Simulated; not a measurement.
Values are calculated unless marked as measured or tabulated.
The argon ion Ar+, configuration [Ne] 3s2 3p4.5 4p0.5 (fractional occupations, a model configuration). Code: a radial shooting solver on a logarithmic mesh with Libxc functionals. Model: non-relativistic Kohn-Sham, revTPSS, spin-unpolarised, spherical densities, point nucleus; meta-GGA in the generalised Kohn-Sham scheme.

X-ray form factor f0, the Fourier transform of the density (f0(0) = 17):

sin(theta)/lambda (1/angstrom)  f0 (electrons)
0.05                                    16.451
0.1                                     15.312
0.15                                    14.030
0.2                                     12.684
0.25                                    11.389
0.3                                     10.259
0.4                                      8.611
0.5                                      7.581
0.6                                      6.849
0.8                                      5.598
1                                        4.425
1.25                                     3.225
1.5                                      2.409
2                                        1.605

The calculation behind this took 0.09 s on one thread (processor not recorded).
